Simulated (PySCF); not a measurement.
B(Cl)2(Me)(OH2) (CH5BCl2O), SMILES CB(Cl)Cl.O (of its parts, which are bonded in the computed structure), neutral, multiplicity 1.

Geometry: B3LYP-D3(BJ)/def2-SVP. The structure was generated by enumeration; whether it is a known compound was not checked.

Calculation: TDDFT-PBE0/def2-SVPD in PySCF.

Vertical excitations. The molecule is in vacuum. State labels are in the subgroup Cs.

```json
[
 {"state": "S1", "symmetry": "A\"", "energy (eV)": "6.67", "λ (nm)": "186", "f": "0.006", "main pairs": "HOMO→LUMO 99 %"},
 {"state": "S2", "symmetry": "A'", "energy (eV)": "6.83", "λ (nm)": "182", "f": "0.047", "main pairs": "HOMO−1→LUMO 99 %"},
 {"state": "S3", "symmetry": "A\"", "energy (eV)": "7.22", "λ (nm)": "172", "f": "0.000", "main pairs": "HOMO−2→LUMO 98 %"},
 {"state": "S4", "symmetry": "A'", "energy (eV)": "7.55", "λ (nm)": "164", "f": "0.113", "main pairs": "HOMO−3→LUMO 97 %"},
 {"state": "S5", "symmetry": "A\"", "energy (eV)": "8.22", "λ (nm)": "151", "f": "0.045", "main pairs": "HOMO→LUMO+1 86 %"},
 {"state": "S6", "symmetry": "A'", "energy (eV)": "8.29", "λ (nm)": "150", "f": "0.003", "main pairs": "HOMO→LUMO+2 89 %"},
 {"state": "S7", "symmetry": "A'", "energy (eV)": "8.35", "λ (nm)": "149", "f": "0.090", "main pairs": "HOMO−1→LUMO+1 84 %"},
 {"state": "S8", "symmetry": "A\"", "energy (eV)": "8.44", "λ (nm)": "147", "f": "0.000", "main pairs": "HOMO−1→LUMO+2 87 %"},
 {"state": "S9", "symmetry": "A\"", "energy (eV)": "8.60", "λ (nm)": "144", "f": "0.019", "main pairs": "HOMO−4→LUMO 94 %"},
 {"state": "S10", "symmetry": "A\"", "energy (eV)": "8.72", "λ (nm)": "142", "f": "0.014", "main pairs": "HOMO−2→LUMO+1 32 %, HOMO→LUMO+3 28 %, HOMO→LUMO+6 12 %, HOMO−1→LUMO+4 9 %"},
 {"state": "T1", "symmetry": "A\"", "energy (eV)": "6.60", "λ (nm)": "188", "f": "0", "main pairs": "HOMO→LUMO 98 %"},
 {"state": "T2", "symmetry": "A'", "energy (eV)": "6.70", "λ (nm)": "185", "f": "0", "main pairs": "HOMO−1→LUMO 96 %"},
 {"state": "T3", "symmetry": "A\"", "energy (eV)": "7.01", "λ (nm)": "177", "f": "0", "main pairs": "HOMO−2→LUMO 95 %"},
 {"state": "T4", "symmetry": "A'", "energy (eV)": "7.24", "λ (nm)": "171", "f": "0", "main pairs": "HOMO−3→LUMO 92 %"}
]
```
Triplets are in the Tamm–Dancoff approximation, which puts them higher than full response would, so one can lie above its singlet here.
